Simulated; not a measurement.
All-electron atom: the ruthenium ion Ru2+ in [Ar] 3d10 4p6 4d6 4f2 (not the ground configuration). Calculated with a radial shooting solver on a logarithmic mesh with Libxc functionals: non-relativistic Kohn-Sham, SCAN, spin-unpolarised, spherical densities, point nucleus; meta-GGA in the generalised Kohn-Sham scheme; relativity is left out, which matters for an element this heavy.

Radial electron density D(r) = 4 pi r^2 rho(r):

```
   r/bohr * D(r) (the largest magnitude, 68.6, reaches the edge; | marks zero)
 0.001144 |*
 0.001332 |*
 0.001551 |*
 0.001791 | *
 0.002085 | *
 0.002427 |  *
 0.002826 |   *
 0.003263 |    *
 0.003799 |     *
 0.004423 |       *
 0.005149 |         *
 0.005946 |            *
 0.006922 |               *
 0.008059 |                  *
 0.009382 |                      *
  0.01083 |                          *
  0.01261 |                               *
  0.01468 |                                   *
  0.01709 |                                      *
  0.01974 |                                         *
  0.02298 |                                           *
  0.02676 |                                           *
  0.03115 |                                         *
  0.03626 |                                       *
  0.04188 |                                      *
  0.04875 |                                     *
  0.05675 |                                      *
  0.06607 |                                         *
  0.07631 |                                              *
  0.08883 |                                                   *
   0.1034 |                                                      *
   0.1204 |                                                     *
    0.139 |                                                *
   0.1619 |                                          *
   0.1884 |                                     *
   0.2194 |                                   *
   0.2533 |                                      *
   0.2949 |                                         *
   0.3433 |                                          *
   0.3997 |                                    *
   0.4616 |                            *
   0.5374 |                  *
   0.6256 |           *
   0.7283 |         *
   0.8479 |         *
   0.9792 |         *
     1.14 |         *
    1.327 |       *
    1.545 |    *
    1.784 |  *
    2.077 | *
    2.418 |*
    2.815 |*
    3.251 *
    3.785 *
    4.406 *
    5.129 *
    5.924 *
    6.896 *
    8.028 *
    9.346 *
    10.79 *
    12.57 *
```

D(r) has 4 maxima, at r = 0.0251, 0.108, 0.322, 0.979 bohr, and minima at 0.0488, 0.211, 0.770 bohr, inside which lie 2.04, 11.23, 29.16 electrons.

Timing: the calculation behind this took 0.11 s of wall time on one thread (processor not recorded).
